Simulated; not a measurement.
A geometry relaxed with CAM-B3LYP-D3(BJ)/def2-TZVPD, charge 0, multiplicity 1:

```xyz
11

C      2.4298     0.1398     0.5661
C      1.0108    -0.0552     0.3308
C     -0.1659    -0.2181     0.1394
Si    -1.9406    -0.4764    -0.1568
O     -2.7111     0.9367    -0.4886
H      2.7658     1.0831     0.1347
H      3.0109    -0.6652     0.1155
H      2.6459     0.1598     1.6346
H     -2.5907    -1.0073     1.0518
H     -2.0789    -1.4342    -1.2740
H     -2.3563     1.5138    -1.1671
```

Write the SMILES and the bond lengths and angles.

`CC#C[SiH2]O`
Bonded distances (Å): C1–C2 1.452, C1–H6 1.090, C1–H7 1.090, C1–H8 1.090, C2–C3 1.203, C3–Si4 1.818, Si4–O5 1.643, Si4–H9 1.471, Si4–H10 1.478, O5–H11 0.959. Angles (°): C2–C1–H6 110.7, C2–C1–H7 110.8, C2–C1–H8 110.8, H6–C1–H7 108.1, H6–C1–H8 108.1, H7–C1–H8 108.2, C1–C2–C3 179.8, C2–C3–Si4 179.5, C3–Si4–O5 111.6, C3–Si4–H9 110.4, C3–Si4–H10 107.9, O5–Si4–H9 105.6, O5–Si4–H10 111.1, H9–Si4–H10 110.2, Si4–O5–H11 119.1.
